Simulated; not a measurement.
The numbers below are computed, except where a source is named.
Species: Cf II. Configuration: [Rn] 5f9.5 7s1 7p0.5 (fractional occupations, a model configuration). Level of theory: Dirac Kohn-Sham, PBE, spin-unpolarised, spherical densities, point nucleus; open shells fill j = l - 1/2 first (a radial shooting solver on a logarithmic mesh with Libxc functionals).

Spin-orbit splittings of the eigenvalues, e(l+1/2) - e(l-1/2), with zeta = 2 splitting/(2l+1) and mean radii in bohr:

shell	occ.	splitting (eV)	zeta (eV)	<r> j=l-1/2	<r> j=l+1/2
2p	6	5273	3516	0.04099	0.05209
3p	6	1235	823.6	0.1249	0.1448
3d	10	240.6	96.23	0.1244	0.1301
4p	6	332.2	221.5	0.2858	0.3240
4d	10	59.52	23.81	0.3183	0.3293
4f	14	16.31	4.660	0.3132	0.3185
5p	6	84.38	56.25	0.6089	0.6896
5d	10	12.53	5.010	0.7578	0.7856
5f	9.5	1.661	0.4747	1.149	1.190
6p	6	13.27	8.844	1.448	1.713
7p	0.5	1.183	0.7885	4.289	4.958

Time and hardware: the calculation behind this took 0.33 s of wall time on one thread (processor not recorded).
